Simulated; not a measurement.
`C[SiH](F)SS` + H₂O → `C[SiH](O)F` + `SS` at 400 K and 1 bar (formal hydrolysis of the Si–S bond).

Calculated with an electronic-structure code (gas phase, PBE0-D4/def2-TZVP geometries, no zero-point term in ΔE). CCSD(T)/CBS is the MP2 limit (def2-TZVPP, def2-QZVPP) plus CCSD(T) − MP2 in def2-TZVPP, frozen cores. This one scheme is used for every species. One conformer a species, not always the lowest.

| species | CCSD(T)/CBS energy (Eh) | H − E (kJ/mol) | S (J/(mol·K)) |
| --- | --- | --- | --- |
| `C[SiH](F)SS` | -1225.59359 | 194.6 | 408.1 |
| H₂O | -76.37941 | 69.8 | 198.6 |
| `C[SiH](O)F` | -505.24344 | 193.1 | 344.5 |
| `SS` | -796.74576 | 65.3 | 266.1 |

H − E and S are ideal-gas, rigid-rotor, harmonic terms from PBE0-D4/def2-TZVP, for one conformer and one mirror image of each species. 1 Eh = 2625.50 kJ/mol, R = 8.31446 J/(mol·K).

**Question.** By hand: ΔE, ΔH, ΔS and ΔG.

**Answer.** ΔE = (-505.24344) + (-796.74576) − (-1225.59359) − (-76.37941) = -0.01620 Eh = -42.5 kJ/mol. Δ(H − E) = 193.1 + 65.3 − 194.6 − 69.8 = -6.0, so ΔH = -48.5 kJ/mol. ΔS = 344.5 + 266.1 − 408.1 − 198.6 = 3.9 J/(mol·K). ΔG = -48.5 − 400 × (3.9)/1000 = -50.1 kJ/mol.

**Question.** By hand: the equilibrium constant, and the temperature at which ΔG would vanish if ΔH and ΔS stayed fixed.

**Answer.** log₁₀ K = −ΔG/(RT ln 10) = 6.5. ΔH and −TΔS have one sign here, so there is no such temperature. One of them is within its doubt of zero, so this could turn.

The number of gas molecules stays the same, so ΔS is small and ΔH decides. A doubt of 5 kJ/mol in ΔE shifts log₁₀ K by 0.7 here. Other conformers and mirror images would add mixing entropy, several J/(mol·K) or more a flexible species. Modes under 60 cm⁻¹, often nearly free rotors, make the harmonic entropy too high. These are equilibria of isolated gas molecules and say nothing of rates. Largest T1 diagnostic: 0.012 (customary marks: 0.02 for closed shells, 0.045 for open ones).

Wall-clock times of runs on species here (3 to 10 atoms): PBE0-D4/def2-TZVPP single point (4 runs), 0.2 to 3.2 s each; PBE0-D4/def2-TZVP relaxation (4 runs), 0.8 to 32 s each; MP2/def2-QZVPP single point (2 runs), 17 to 19 s each; PBE0-D4/def2-TZVP vibrational analysis (4 runs), 0.8 s to 2.1 min each. They ran on 2 to 4 threads of AMD EPYC 7B13 or Arm Neoverse V2 (where recorded). Some hosts were shared with other jobs. The program was a development build.
